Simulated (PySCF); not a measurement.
All values below come from PBE-D3(BJ)/def2-TZVP // B3LYP-D3(BJ)/def2-SVP run with PySCF 2.14.0. Gas-phase values, no solvent. One relaxed conformer stands for a flexible species; it need not be the lowest. 

Reference species (SMILES): `C=C/C=C(/[SiH3])c1ccccc1` (C–C–C–C torsion -180°, Si–C–C–C torsion -89°) (neutral, multiplicity 1).

| Item | Value |
|---|---|
| HOMO–LUMO gap | 3.65 eV |
| LUMO | -2.24 eV |

Changed species: `C=C/C=C\c1cccc([SiH3])c1` (C–C–C–C torsion -175°, C–C–C–C torsion -146°).

**Question.** Predict the effect on the HOMO–LUMO gap and LUMO.

**Answer.** the HOMO–LUMO gap decreases by 0.50 eV, to 3.15 eV; the LUMO falls by 0.11 eV, to -2.35 eV.
